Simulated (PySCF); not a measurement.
## Atomic charges by several schemes

Compound: ZrCpI3, C₅H₅I₃Zr (singlet state).
Structure used (PBE0-D3(BJ)/def2-SVP), in Å, numbered top down from 1:
```
atom  x, y, z in Å
Zr1    0.031    0.004   -1.314
C2    -1.225   -0.090    0.824
C3    -0.475    1.112    0.861
C4     0.898    0.767    0.885
C5     0.996   -0.649    0.883
C6    -0.316   -1.178    0.852
H7    -2.311   -0.166    0.774
H8    -0.882    2.121    0.857
H9     1.734    1.465    0.889
H10    1.921   -1.224    0.889
H11   -0.582   -2.233    0.837
I12    2.565    0.003   -2.315
I13   -1.176    2.173   -2.436
I14   -1.197   -2.151   -2.443
```

Density: PBE0/pcSseg-1 (def2-TZVP on I, def2-TZVP on Zr) (PySCF); schemes: Mulliken and ESP-fitted. Geometry: PBE0-D3(BJ)/def2-SVP; no solvent, vibrations or thermal averaging. Atoms past krypton carry effective core potentials; spin–orbit coupling is left out.

Question: At which atom do the 2 schemes differ most?

Answer: At Zr1: from -0.013 (ESP-fitted) to +0.635 e (Mulliken), 0.648 e apart.

Question: Which atoms carry the highest charge in the Mulliken and ESP-fitted schemes?

Answer: The schemes don't all agree: Mulliken Zr1 (+0.635); ESP-fitted H7 (+0.215).

Question: Do the Mulliken and ESP-fitted schemes agree on where the charge is lowest?

Answer: The schemes don't all agree: Mulliken I13 (-0.284); ESP-fitted C2 (-0.292).

Question: Give the atomic charges in each scheme.

Answer: In e:

```json
{"atom": "Zr1", "environment": "zirconium bonded to 5 C and 3 I", "Mulliken": "+0.635", "ESP-fitted": "-0.013"}
{"atom": "C2", "environment": "carbon bonded to 2 C, Zr and H", "Mulliken": "-0.107", "ESP-fitted": "-0.292"}
{"atom": "C3", "environment": "carbon bonded to 2 C, Zr and H", "Mulliken": "-0.098", "ESP-fitted": "+0.059"}
{"atom": "C4", "environment": "carbon bonded to 2 C, Zr and H", "Mulliken": "-0.102", "ESP-fitted": "-0.203"}
{"atom": "C5", "environment": "carbon bonded to 2 C, Zr and H", "Mulliken": "-0.100", "ESP-fitted": "-0.129"}
{"atom": "C6", "environment": "carbon bonded to 2 C, Zr and H", "Mulliken": "-0.098", "ESP-fitted": "+0.012"}
{"atom": "H7", "environment": "hydrogen on C2", "Mulliken": "+0.144", "ESP-fitted": "+0.215"}
{"atom": "H8", "environment": "hydrogen on C3", "Mulliken": "+0.142", "ESP-fitted": "+0.117"}
{"atom": "H9", "environment": "hydrogen on C4", "Mulliken": "+0.145", "ESP-fitted": "+0.190"}
{"atom": "H10", "environment": "hydrogen on C5", "Mulliken": "+0.144", "ESP-fitted": "+0.169"}
{"atom": "H11", "environment": "hydrogen on C6", "Mulliken": "+0.143", "ESP-fitted": "+0.131"}
{"atom": "I12", "environment": "iodine bonded to Zr", "Mulliken": "-0.281", "ESP-fitted": "-0.086"}
{"atom": "I13", "environment": "iodine bonded to Zr", "Mulliken": "-0.284", "ESP-fitted": "-0.085"}
{"atom": "I14", "environment": "iodine bonded to Zr", "Mulliken": "-0.283", "ESP-fitted": "-0.085"}
```

Mean size of the charges over all atoms: Mulliken 0.193 e, ESP-fitted 0.127 e. Each set sums to the total charge, 0, to within 0.001 e. The Mulliken scheme counts on each atom the diagonal of the density matrix times the overlap matrix over that atom's basis functions. The ESP scheme is a least-squares fit of atom-centred charges to the potential on four shells outside the van der Waals surface, with the total charge fixed.

Question: Sum the charges by element, for elements with more than one atom.

Answer: 
```csv
element,atoms,Mulliken,ESP-fitted
C,5,-0.505,-0.553
H,5,+0.719,+0.822
I,3,-0.848,-0.256
```

Question: How many electrons does the Mulliken scheme count on C6?

Answer: Z − q = 6 − (-0.098) = 6.098.

The PySCF run behind this (14 atoms in its input) needed 6 min of wall time on one thread of Intel Xeon at 2.5 GHz, with a peak memory of 1.7 GiB. The host was shared with other jobs.
